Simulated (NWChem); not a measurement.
CH₈AlN; SMILES of its parts N.[CH3][AlH2]

```xyz
11

Al    -0.7009     0.1065    -0.1284
H     -1.6684    -0.1314     1.1363
H     -1.3011    -0.2849    -1.5702
C      0.5960     1.6104    -0.0378
H      1.1225     1.6692     0.9254
H      0.0808     2.5731    -0.1622
H      1.3601     1.5699    -0.8269
N      0.5399    -1.5650     0.1348
H      1.2469    -1.6315    -0.5980
H     -0.0148    -2.4209     0.1068
H      1.0238    -1.5402     1.0327
```
Atoms are numbered in this order, from 1.

Results from NWChem. Structure relaxed at the B3LYP/6-31G* (spherical d) level. Vzz is the largest principal value of the second derivative of the potential at the nucleus (NWChem prints the opposite sign); η is the asymmetry. Non-relativistic.

| level | Vzz Al1 (a.u.) | η Al1 | Vzz N8 (a.u.) | η N8 |
|---|---|---|---|---|
| Hartree-Fock/def2-SVP | 0.792 | 0.10 | -0.723 | 0.00 |
| Hartree-Fock/cc-pVTZ | 0.875 | 0.18 | -0.703 | 0.00 |
| PBE/def2-TZVP | ? | 0.11 | ? | 0.01 |
| PBE/def2-SVP | 0.756 | 0.01 | -0.635 | 0.00 |

Question: Fill in the missing entries.

Answer: 
- PBE/def2-TZVP, Vzz Al1 (a.u.): 0.864
- PBE/def2-TZVP, Vzz N8 (a.u.): -0.626
